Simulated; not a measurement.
cis-Zr(py)2Cl4 (C10H10Cl4N2Zr), relaxed as a singlet with RKS PBE-D4/def2-SVP, starting from the GFN2-xTB geometry. Force threshold 0.03 eV/Å.

In the def2 sets Zr takes a core potential; there is no spin–orbit coupling. The restricted singlet is unstable towards broken spin symmetry in Hartree–Fock (as tested in another run); at PBE-D4/def2-SVP this wasn't settled.

Start:

Cartesian coordinates in Å:
```
C 1.8267 -0.4609 0.4496
C 2.9925 -1.1555 0.7268
C 3.0433 -1.9499 1.8627
C 1.9153 -2.0346 2.6638
C 0.7871 -1.3079 2.3137
C -1.3865 -0.3977 -1.4091
C -1.9309 -0.5071 -2.6785
C -2.0736 0.6389 -3.4463
C -1.6502 1.8482 -2.9172
C -1.1176 1.8713 -1.6370
Cl -2.4122 2.7739 1.1406
Cl -0.4123 1.3499 3.6084
Cl 1.0155 2.5408 0.7713
Cl -2.3629 -0.6164 1.5806
N 0.7442 -0.5260 1.2303
N -0.9913 0.7689 -0.8913
Zr -0.7952 1.1320 1.3374
H 1.7535 0.1831 -0.4220
H 3.8437 -1.0653 0.0710
H 3.9422 -2.4919 2.1152
H 1.9076 -2.6464 3.5516
H -0.1228 -1.3580 2.9079
H -1.2714 -1.2698 -0.7716
H -2.2429 -1.4697 -3.0507
H -2.5034 0.5892 -4.4354
H -1.7351 2.7631 -3.4814
H -0.7634 2.7979 -1.1904
```

| step | energy (eV) | largest force component (eV/Å) | SCF passes |
| --- | --- | --- | --- |
| 1 | -64831.8613 | 1.508 | 23 |
| 2 | -64832.5430 | 0.343 | 27 |
| 3 | -64832.6325 | 0.185 | 20 |
| 4 | -64832.6659 | 0.203 | 20 |
| 5 | -64832.6882 | 0.211 | 20 |
| 6 | -64832.7064 | 0.242 | 20 |
| 7 | -64832.7202 | 0.174 | 20 |
| 8 | -64832.7271 | 0.089 | 20 |
| 9 | -64832.7286 | 0.091 | 21 |
| 10 | -64832.7300 | 0.052 | 23 |
| 11 | -64832.7304 | 0.056 | 22 |
| 12 | -64832.7305 | 0.015 | 23 |

Force components are those of the run's own axes.

End:

| atom | x (Å) | y (Å) | z (Å) |
| --- | --- | --- | --- |
| C1 | 1.7076 | -0.1890 | 0.4807 |
| C2 | 2.7254 | -1.1437 | 0.3760 |
| C3 | 2.7798 | -2.1802 | 1.3177 |
| C4 | 1.8054 | -2.2247 | 2.3243 |
| C5 | 0.8119 | -1.2397 | 2.3481 |
| C6 | -1.3436 | -0.3852 | -1.1387 |
| C7 | -1.5053 | -0.7010 | -2.4924 |
| C8 | -1.5341 | 0.3395 | -3.4308 |
| C9 | -1.3917 | 1.6577 | -2.9761 |
| C10 | -1.2192 | 1.8860 | -1.6065 |
| Cl11 | -2.7748 | 3.0056 | 1.3547 |
| Cl12 | -0.3911 | 1.6475 | 3.9731 |
| Cl13 | 0.7594 | 2.9143 | 0.8051 |
| Cl14 | -2.3746 | -0.5270 | 1.9480 |
| N15 | 0.7618 | -0.2367 | 1.4434 |
| N16 | -1.1966 | 0.8835 | -0.6998 |
| Zr17 | -0.9930 | 1.4630 | 1.6788 |
| H18 | 1.6473 | 0.6666 | -0.2090 |
| H19 | 3.4674 | -1.0610 | -0.4309 |
| H20 | 3.5737 | -2.9412 | 1.2704 |
| H21 | 1.8051 | -3.0137 | 3.0896 |
| H22 | 0.0169 | -1.2447 | 3.1084 |
| H23 | -1.3552 | -1.1631 | -0.3601 |
| H24 | -1.6168 | -1.7516 | -2.7959 |
| H25 | -1.6697 | 0.1265 | -4.5021 |
| H26 | -1.4112 | 2.5104 | -3.6695 |
| H27 | -1.0847 | 2.9019 | -1.2063 |

By distances, no bond broke or formed. The bond that changes most is N16–Zr17, from 2.27 to 2.46 Å (atoms count from 1).

No frequencies were taken in this run, so the end may be a saddle point.

Run time 45 s (2 threads of AMD EPYC 7R13 on a shared host and a share (18 GiB) of an NVIDIA H100 80GB HBM3), peak host memory 1 GiB.
